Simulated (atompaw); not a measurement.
## Pseudopotential generation for Pr: PAW (atompaw), PBE, scalar-relativistic.

praseodymium, PAW, made with atompaw 4.2.0.5 (PBE, scalar-relativistic). Core [Kr] 4d10, reference 4f3 5s2 5p6 5d0 6s1 6p0 (charge +1). Waves: 5s (bound): rc 1.80 bohr; 6s (bound): rc 3.00 bohr; 5p (bound): rc 2.70 bohr; 6p (bound, empty): rc 2.90 bohr; 5d (bound, empty): rc 3.00 bohr; 5d channel at -0.15 Ry: rc 3.00 bohr; 4f (bound): rc 1.85 bohr; 4f channel at -0.1 Ry: rc 1.85 bohr. Local part: bessel scheme, radius 2.85 bohr. Core correction: smooth core density matched at 1.95 bohr. Augmentation charge: besselshape compensation charge, radius 2.60 bohr; PAW radius 3.00 bohr; waves and projectors: custom rrkj gramschmidtortho.

(1) Estimate the cutoffs (Ry, on a coarse ladder) from which the occupation-weighted sum of valence levels, in a spherical-Bessel basis at the reference potential, stays within 10 and 1 mRy of its value at 400 Ry.

(2) Does the potential have ghost states?

(3) Is the overlap operator S = 1 + Σ q|β⟩⟨β| positive definite (Bessel basis up to 400 Ry)?

(4) Which valence shell sets the plane-wave cutoff?

Results:

(1) 35 Ry and 60 Ry.

(2) No extra level below or beside the all-electron valence levels (s, p, d, f tested).

(3) Yes: its lowest eigenvalue is 0.09 (s channel).

(4) 4f: its level needs 40 Ry to come within 1 mRy, against 15 Ry for 5s.

The atompaw run behind this took 70 s on one thread (processor not recorded).
